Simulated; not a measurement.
Reactions of CH7GaSn (`[CH3][SnH2][GaH2]`).

Computed with an electronic-structure code on PBE0-D4/def2-TZVP structures; ΔE is electronic, products minus reactants. CBS: MP2 limit from def2 TZ/QZ plus the TZ coupled-cluster correction, frozen cores. This one scheme is used for every species. Triplets are unrestricted, without spin–orbit coupling. Elements past krypton have def2 core potentials. For Ga, Sn outer-core shells are correlated without core-valence functions, which leaves a few kJ/mol of doubt a bond. Scalar relativity is left out up to krypton. Each species was taken in one conformer, which may not be the lowest.

Task: Order these by ΔE at CCSD(T)/CBS, lowest first. (Estimate.)
A. `[CH3][SnH2][GaH2]` + `N[SiH](N)O` → `CO[SiH](N)N` + `[GaH2][SnH3]`
B. `[CH3][SnH2][GaH2]` + `[SiH3]N[SiH3]` → `[SiH3][N]([SiH3])[GaH2]` + `[CH3][SnH3]`
C. `[CH3][SnH2][GaH2]` + `C=N` → `C=[N][SnH2][CH3]` + `[GaH3]`
D. `[CH3][SnH2][GaH2]` + `N=CO` → `O/C=[N]/[GaH2]` + `[CH3][SnH3]`
E. `[CH3][SnH2][GaH2]` → `[CH2]` (triplet) + `[GaH2][SnH3]`
F. `[CH3][SnH2][GaH2]` + `N=CO` → `[CH3][SnH2][O]C=N` + `[GaH3]`
G. `[CH3][SnH2][GaH2]` + `F[SiH3]` → `[CH3][SnH2][SiH2]F` + `[GaH3]`
H. `[CH3][SnH2][GaH2]` + dimethylamine → `C[N](C)[GaH2]` + `[CH3][SnH3]`

Result: B (-14.6 kJ/mol), H (-6.4 kJ/mol), D (+16.3 kJ/mol), F (+32.9 kJ/mol), G (+41.2 kJ/mol), C (+60.4 kJ/mol), A (+85.7 kJ/mol), E (+463.3 kJ/mol).

Largest T1 diagnostic: 0.016, for `O/C=[N]/[GaH2]`.

Wall-clock times of runs on species here (3 to 13 atoms): PBE0-D4/def2-TZVP relaxation (18 runs), 2.3 s to 3.3 min each on 2 to 4 threads, plus one NVIDIA H100 GPU for one of the runs; PBE0-D4/def2-TZVP vibrational analysis (14 runs), 1.9 s to 4.2 min each on 2 to 4 threads. They ran on various AMD EPYC, Arm Neoverse and Intel Xeon processors (where recorded). Some hosts and some GPUs were shared, so the times are rough. The program was a development build.
